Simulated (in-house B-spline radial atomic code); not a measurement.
Successive ionisation energies of curium; each step leads to the configuration of the next row (after the last: bare). Dirac energy differences include first-order Breit, QED and recoil terms. NIST's values go from ground level to ground level; the uncertainty of those that are theory runs from under 0.1 % in few-electron ions to several per cent in heavy many-electron ones. Computed with a B-spline radial code for spherical atoms: Dirac-Hartree-Fock, jj configuration that fills j = l - 1/2 first, finite nuclei.

A number in brackets counts the electrons of a j subshell.

| ion | configuration | ionisation energy (eV) | tabulated value (eV) | computed minus tabulated (eV) | highest orbital | largest mean radius (bohr) |
| --- | --- | --- | --- | --- | --- | --- |
| Cm87+ | [He] 2s2 2p1/2(2) 2p3/2(3) | 28200.0 | 28180 | 20 | 2p3/2 | 0.052022 |
| Cm88+ | [He] 2s2 2p1/2(2) 2p3/2(2) | ? | ? | ? | ? | ? |
| Cm89+ | [He] 2s2 2p1/2(2) 2p3/2(1) | ? | ? | ? | ? | ? |
| Cm90+ | [He] 2s2 2p1/2(2) | 34583.7 | 34600 | -16 | 2p1/2 | 0.051502 |
| Cm91+ | [He] 2s2 2p1/2(1) | 35209.2 | 35200 | 9 | 2p1/2 | 0.051287 |
| Cm92+ | [He] 2s2 | 35997.0 | 36000 | -3 | 2s1/2 | 0.051074 |
| Cm93+ | [He] 2s1 | 36491.8 | 36493 | -1 | 2s1/2 | 0.050886 |
| Cm94+ | 1s2 | 143301.6 | 143311 | -9 | 1s1/2 | 0.012741 |
| Cm95+ | 1s1 | 145741.3 | 145740.1 | 1 | 1s1/2 | 0.012674 |

Q: Fill in the row of Cm88+.

A: ionisation energy (eV): 28665.5; tabulated value (eV): 28700; computed minus tabulated (eV): -35; highest orbital: 2p3/2; largest mean radius (bohr): 0.05183.

Q: Fill in the row of Cm89+.

A: ionisation energy (eV): 29134.5; tabulated value (eV): 29100; computed minus tabulated (eV): 34; highest orbital: 2p3/2; largest mean radius (bohr): 0.051665.

Q: Where is the largest jump?

A: From Cm93+ to Cm94+, by a factor of 3.93 (36492 to 143300 eV); the highest orbital goes from 2s1/2 to 1s1/2.

Cost: 9 timed runs behind this took 0.09 to 0.18 s of wall time each (median 0.12 s), on one thread (processor not recorded).
